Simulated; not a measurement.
AlBrClH3OSi, SMILES `[SiH3][O][Al]([Cl])[Br]`. The species carries charge 0 and has multiplicity 1.

```xyz
8

Si    0.424   -0.115    1.453
O     0.015   -0.092   -0.124
Al   -0.471    0.078   -1.702
Cl   -0.140   -1.452   -3.062
Br   -1.481    1.950   -2.373
H     0.247   -1.487    1.993
H    -0.438    0.825    2.215
H     1.845    0.293    1.600
```

Task: List the harmonic frequencies (cm⁻¹, unscaled) at PBE0-D4/def2-TZVP. (An estimate is asked.)

Result: The calculation gave: 2, 18, 63, 119, 189, 226, 316, 568, 635, 730, 734, 954, 957, 984, 1164, 2228, 2229, 2231.

Wall-clock time of a run on this molecule: PBE0-D4/def2-TZVP vibrational analysis, 59 s. It ran on 4 threads of AMD EPYC 9R45. Shared host; development build.
